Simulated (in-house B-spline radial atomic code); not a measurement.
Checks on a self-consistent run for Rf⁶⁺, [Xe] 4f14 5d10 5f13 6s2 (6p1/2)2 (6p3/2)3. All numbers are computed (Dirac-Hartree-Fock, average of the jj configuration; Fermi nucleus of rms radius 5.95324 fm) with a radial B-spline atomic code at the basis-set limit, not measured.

```json
{"orbital": "1s1/2", "q": "2", "ε (Eh)": "-5811.82885", "<1/r>": "155.765", "<r²>": "0.000181324", "small-component weight": "0.17074"}
{"orbital": "2s1/2", "q": "2", "ε (Eh)": "-1150.41865", "<1/r>": "40.6542", "<r²>": "0.00261112", "small-component weight": "0.04134"}
{"orbital": "2p1/2", "q": "2", "ε (Eh)": "-1113.93393", "<1/r>": "40.7543", "<r²>": "0.00174106", "small-component weight": "0.041657"}
{"orbital": "2p3/2", "q": "4", "ε (Eh)": "-849.41873", "<1/r>": "26.2984", "<r²>": "0.00289087", "small-component weight": "0.033144"}
{"orbital": "3s1/2", "q": "2", "ε (Eh)": "-307.08649", "<1/r>": "14.5192", "<r²>": "0.017028", "small-component weight": "0.014433"}
{"orbital": "3p1/2", "q": "2", "ε (Eh)": "-290.22997", "<1/r>": "14.4516", "<r²>": "0.0150858", "small-component weight": "0.01443"}
{"orbital": "3p3/2", "q": "4", "ε (Eh)": "-226.85057", "<1/r>": "10.6197", "<r²>": "0.0210517", "small-component weight": "0.011935"}
{"orbital": "3d3/2", "q": "4", "ε (Eh)": "-201.01132", "<1/r>": "10.5009", "<r²>": "0.0155897", "small-component weight": "0.011791"}
{"orbital": "3d5/2", "q": "6", "ε (Eh)": "-189.31322", "<1/r>": "9.84049", "<r²>": "0.0171371", "small-component weight": "0.011218"}
{"orbital": "4s1/2", "q": "2", "ε (Eh)": "-87.64383", "<1/r>": "6.20327", "<r²>": "0.0771686", "small-component weight": "0.0054591"}
{"orbital": "4p1/2", "q": "2", "ε (Eh)": "-79.67932", "<1/r>": "6.10028", "<r²>": "0.0757808", "small-component weight": "0.0053668"}
{"orbital": "4p3/2", "q": "4", "ε (Eh)": "-61.98360", "<1/r>": "4.82396", "<r²>": "0.100066", "small-component weight": "0.0044618"}
{"orbital": "4d3/2", "q": "4", "ε (Eh)": "-49.55829", "<1/r>": "4.64571", "<r²>": "0.0966273", "small-component weight": "0.0042237"}
{"orbital": "4d5/2", "q": "6", "ε (Eh)": "-46.47975", "<1/r>": "4.4121", "<r²>": "0.103915", "small-component weight": "0.00401"}
{"orbital": "4f5/2", "q": "6", "ε (Eh)": "-30.12737", "<1/r>": "4.17168", "<r²>": "0.0921733", "small-component weight": "0.0036395"}
{"orbital": "4f7/2", "q": "8", "ε (Eh)": "-29.26319", "<1/r>": "4.08449", "<r²>": "0.0954622", "small-component weight": "0.0035508"}
{"orbital": "5s1/2", "q": "2", "ε (Eh)": "-23.60080", "<1/r>": "2.80167", "<r²>": "0.313592", "small-component weight": "0.0019006"}
{"orbital": "5p1/2", "q": "2", "ε (Eh)": "-20.16220", "<1/r>": "2.69087", "<r²>": "0.33186", "small-component weight": "0.0017963"}
{"orbital": "5p3/2", "q": "4", "ε (Eh)": "-15.45909", "<1/r>": "2.20826", "<r²>": "0.43661", "small-component weight": "0.0014485"}
{"orbital": "5d3/2", "q": "4", "ε (Eh)": "-10.36730", "<1/r>": "1.99233", "<r²>": "0.51665", "small-component weight": "0.0012209"}
{"orbital": "5d5/2", "q": "6", "ε (Eh)": "-9.65658", "<1/r>": "1.89891", "<r²>": "0.557244", "small-component weight": "0.0011419"}
{"orbital": "5f5/2", "q": "5.5714", "ε (Eh)": "-3.82505", "<1/r>": "1.47745", "<r²>": "0.909279", "small-component weight": "0.0007315"}
{"orbital": "5f7/2", "q": "7.4286", "ε (Eh)": "-3.69981", "<1/r>": "1.44057", "<r²>": "0.952806", "small-component weight": "0.0007012"}
{"orbital": "6s1/2", "q": "2", "ε (Eh)": "-5.97020", "<1/r>": "1.21215", "<r²>": "1.41585", "small-component weight": "0.00051164"}
{"orbital": "6p1/2", "q": "2", "ε (Eh)": "-4.77984", "<1/r>": "1.11419", "<r²>": "1.64547", "small-component weight": "0.00044387"}
{"orbital": "6p3/2", "q": "3", "ε (Eh)": "-3.85306", "<1/r>": "0.915737", "<r²>": "2.24363", "small-component weight": "0.00032578"}
```

Electron-electron repulsion V_ee = 13287.3626 hartree.

What total energy follows from the eigenvalues?

The eigenvalues count the repulsion twice, so E = Σqε - V_ee = -25397.185 - 13287.363 = -38684.548 hartree; the run printed -38684.548.

Does the Dirac virial theorem hold?

For a point nucleus E = -2c²Σq·w, with w the small-component weight. Here Σq·w = 1.0278 and c = 137.0360, so the ratio E/(-2c²Σq·w) is 1.002158; the finite nucleus accounts for the departure from 1.

What diamagnetic shielding (Lamb formula) and susceptibility (Langevin formula) do the radii give?

σ = (α²/3)Σq<1/r> = 993.185/(3·137.036²) = 17629 ppm, and χ = -0.79199×10⁻⁶·Σq<r²> = -29.15×10⁻⁶ cm³/mol with Σq<r²> = 36.812 bohr². Both are non-relativistic formulas without the paramagnetism of open shells; for so heavy an element the full relativistic shielding is larger by tens of per cent and can be twice as large.

Run time: the run behind this needed 1.5 s (wall time) on one thread (processor not recorded).
